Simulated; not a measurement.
Ag+, configuration [Kr] 4d9.75 5p0.25 (fractional occupations, a model configuration). Calculated with a radial shooting solver on a logarithmic mesh with Libxc functionals: Dirac Kohn-Sham, PBE, spin-unpolarised, spherical densities, point nucleus; open shells fill j = l - 1/2 first.

Unscreened Slater integrals over Kohn-Sham orbitals (eV). Large and small components are both included. Empty in this configuration: 5s1/2.

F0(5p1/2,5p1/2): 6.8173
F0(5p1/2,4d5/2): 8.6364
G3(5p1/2,4d5/2): 0.81205
F0(5p1/2,4d3/2): 8.6490
G1(5p1/2,4d3/2): 1.0046
F0(5p1/2,4p3/2): 8.8423
G2(5p1/2,4p3/2): 0.34110
F0(5p1/2,5s1/2): 7.5920
G1(5p1/2,5s1/2): 4.8219
F0(4d5/2,4d5/2): 18.023
F2(4d5/2,4d5/2): 8.8193
F4(4d5/2,4d5/2): 5.7145
F0(4d5/2,4d3/2): 18.157
F2(4d5/2,4d3/2): 8.8885
G2(4d5/2,4d3/2): 8.8838
G4(4d5/2,4d3/2): 5.7587
F0(4d5/2,4p3/2): 20.530
F2(4d5/2,4p3/2): 9.9573
G1(4d5/2,4p3/2): 12.488
G3(4d5/2,4p3/2): 7.5960
F0(4d5/2,5s1/2): 10.747
G2(4d5/2,5s1/2): 1.8540
F0(4d3/2,4d3/2): 18.293
F2(4d3/2,4d3/2): 8.9611
F0(4d3/2,4p3/2): 20.721
F2(4d3/2,4p3/2): 10.098
G1(4d3/2,4p3/2): 12.702
G3(4d3/2,4p3/2): 7.7308
F0(4d3/2,5s1/2): 10.771
G2(4d3/2,5s1/2): 1.7896
F0(4p3/2,4p3/2): 24.250
F2(4p3/2,4p3/2): 12.685
F0(4p3/2,5s1/2): 11.151
G1(4p3/2,5s1/2): 0.65736
F0(5s1/2,5s1/2): 8.7817

Time and hardware: the run behind this needed 0.22 s of wall time on one thread (processor not recorded).
